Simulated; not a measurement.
Computed with an electronic-structure code on PBE0-D4/def2-TZVP structures; ΔE is electronic, products minus reactants. CBS: MP2 limit from def2 TZ/QZ plus the TZ coupled-cluster correction, frozen cores. This one scheme is used for every species. Functionals use def2-TZVPP. HSE06 is defined as in plane-wave codes. Each species was taken in one conformer, which may not be the lowest.

`FC=C(F)F` + difluoromethane → `FC(F)=CC(F)F` + H–F  (formal exchange of groups at a C–F bond)

`FC=C(F)F`:

Z-matrix (Å, degrees):
```
C
C 1 1.320
F 1 1.332 2 120.8
H 1 1.080 2 122.8 3 -180.0
F 2 1.312 1 122.9 3 -180.0
F 2 1.308 1 125.2 3 -0.0
```

`FCF`:

Cartesian coordinates in Å:
```
F 0.664 -1.114 0.185
C 0.026 0.057 -0.040
F -1.173 0.022 0.582
H 0.621 0.869 0.387
H -0.138 0.166 -1.115
```

`FC(F)=CC(F)F`:

Cartesian coordinates in Å:
```
F 1.728 -0.916 0.642
C 1.019 -0.773 -0.451
F 1.586 -1.411 -1.440
C -0.104 -0.088 -0.548
C -0.705 0.618 0.606
F -1.962 0.153 0.835
F -0.828 1.944 0.331
H -0.605 -0.040 -1.504
H -0.130 0.514 1.530
```

H–F:

```xyz
2

F    -0.141   -0.437   -0.022
H     0.141    0.437    0.022
```

(1) Is it downhill or uphill in electronic energy at CCSD(T)/CBS, and by how much? (Estimate.)

(2) What do these levels give: BLYP-D4, r2SCAN-D4, B97M-V, r2SCANh-D4, HSE06-D4, ωB97X-V, r2SCANh, MP2/def2-SVP, SCS-MP2/def2-TZVPP, CCSD/def2-TZVPP, HF/def2-QZVPP, MP2/def2-QZVPP? (An estimate is asked.)

(3) What do rigid-rotor, harmonic-oscillator terms from PBE0-D4/def2-TZVP frequencies (298.15 K, 1 bar) make of the CCSD(T)/CBS value? (Best estimate.)

Largest T1 diagnostic among the species: 0.013.

Answers

(1) The calculation gave: Downhill: ΔE = -97.5 kJ/mol.

(2) The program gave: BLYP-D4 -78.1, r2SCAN-D4 -88.3, B97M-V -86.1, r2SCANh-D4 -89.7, HSE06-D4 -89.0, ωB97X-V -85.1, r2SCANh -88.5, MP2/def2-SVP -94.1, SCS-MP2/def2-TZVPP -93.7, CCSD/def2-TZVPP -91.4, HF/def2-QZVPP -74.4, MP2/def2-QZVPP -106.5 kJ/mol.

(3) The program gave: ΔZPE = -5.8 kJ/mol, ΔH = -100.2 kJ/mol, ΔS = -21 J/(mol·K), ΔG = -94.0 kJ/mol.

Leaving LDA and LC-ωPBE aside and taking each functional with its dispersion term where it has one, the values, not all of them listed here, spread over 17.4 kJ/mol, from PBE-QIDH to BLYP-D4. LDA lies −11.3 kJ/mol from PBE without D4. From BLYP to BHLYP (50 % exact exchange), in def2-TZVPP and without D4, ΔE moves by −10.2 kJ/mol. At CCSD(T), def2-SVP lies +13.9 kJ/mol from the extrapolated value and def2-TZVPP +4.0 kJ/mol.

Wall-clock times of runs on species here (2 to 9 atoms): BLYP-D4/def2-TZVPP single point (4 runs), 0.15 to 1.9 s each on 2 to 4 threads; r2SCAN-D4/def2-TZVPP single point (4 runs), 0.5 to 4.8 s each on 2 to 4 threads; HSE06-D4/def2-TZVPP single point, 1.6 s on 2 threads; B97M-V/def2-TZVPP single point (4 runs), 0.45 to 9 s each on 2 to 4 threads; CCSD(T)/def2-QZVPP single point (2 runs), 0.75 to 17 s each on 2 threads; PBE0-D4/def2-TZVP vibrational analysis (4 runs), 1.2 s to 2.3 min each on 2 to 4 threads. The processor was Arm Neoverse V1 (where recorded). Some hosts were shared, and the program was a development build.
